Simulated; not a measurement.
Cs26+, 29 electrons, occupied as [Ar] 3d9.5 4s1 4f0.5 (fractional occupations, a model configuration).

Method: scalar-relativistic Kohn-Sham, PBE, spin-polarised, spherical densities, finite nucleus; open shells are filled with parallel spins first (spin-orbit coupling, left out, can overturn this in heavy ions); Fermi nuclear charge, rms radius 4.8041 fm; computed with a radial shooting solver on a logarithmic mesh with Libxc functionals.

Energy parts (eV):
| part | energy |
|---|---|
| total | -202477.53 |
| kinetic | 213762.55 |
| electron-nucleus | -463376.67 |
| Hartree | 51541.59 |
| exchange-correlation | -4405.00 |

Orbitals (lengths in bohr, moments of r in powers of bohr; <r^-3> diverges for s and p1/2):
| orbital | occ. | eigenvalue (eV) | <r^4> | <r> | <r^-3> | <r^2> |
|---|---|---|---|---|---|---|
| 1s up | 1 | -36691.18 | 2.244e-06 | 0.02611 | - | 0.0009249 |
| 1s down | 1 | -36690.54 | 2.244e-06 | 0.02611 | - | 0.0009249 |
| 2s up | 1 | -6486.619 | 0.0003735 | 0.1119 | - | 0.01476 |
| 2s down | 1 | -6484.851 | 0.0003734 | 0.1119 | - | 0.01476 |
| 2p up | 3 | -5912.765 | 0.0002705 | 0.09795 | 6617 | 0.01170 |
| 2p down | 3 | -5911.313 | 0.0002703 | 0.09794 | 6619 | 0.01170 |
| 3s up | 1 | -1978.735 | 0.01447 | 0.2935 | - | 0.09826 |
| 3s down | 1 | -1975.718 | 0.01442 | 0.2934 | - | 0.09815 |
| 3p up | 3 | -1793.566 | 0.01476 | 0.2900 | 1351 | 0.09727 |
| 3p down | 3 | -1790.506 | 0.01471 | 0.2898 | 1352 | 0.09713 |
| 3d up | 5 | -1528.634 | 0.01177 | 0.2641 | 189.0 | 0.08182 |
| 3d down | 4.5 | -1525.513 | 0.01171 | 0.2640 | 189.2 | 0.08168 |
| 4s up | 1 | -909.7980 | 0.2334 | 0.6049 | - | 0.4105 |
| 4s down | 0 | -902.7846 | 0.2319 | 0.6040 | - | 0.4092 |
| 4p up | 0 | -841.0384 | 0.2623 | 0.6189 | 407.4 | 0.4323 |
| 4p down | 0 | -833.9531 | 0.2604 | 0.6178 | 409.1 | 0.4308 |
| 4d up | 0 | -743.1467 | 0.2880 | 0.6247 | 55.06 | 0.4454 |
| 4d down | 0 | -736.0642 | 0.2855 | 0.6231 | 55.43 | 0.4433 |
| 4f up | 0.5 | -644.2502 | 0.2515 | 0.6001 | 11.52 | 0.4056 |
| 4f down | 0 | -637.6597 | 0.2477 | 0.5975 | 11.67 | 0.4022 |
| 5s up | 0 | -524.8409 | 1.870 | 1.029 | - | 1.183 |
| 5f up | 0 | -404.0994 | 2.574 | 1.087 | 5.886 | 1.349 |

The highest occupied level is 4f up at -644.25 eV. The configuration is held as typed, so some empty levels lie below it. The spin density at the nucleus is 997.1 e/bohr^3 (1s 3.6, 2s -3.6, 3s -1.5, 4s 998.6). The electron density at the nucleus is 3.063e+05 e/bohr^3 (large components only). The density falls to 0.001 e/bohr^3 at r = 1.34 bohr. Summed over all electrons, <r^2> = 2.271 bohr^2, which gives a Langevin (diamagnetic) susceptibility term of -1.8 x 10^-6 cm^3/mol.

The run behind this took 0.18 s on one thread (processor not recorded).
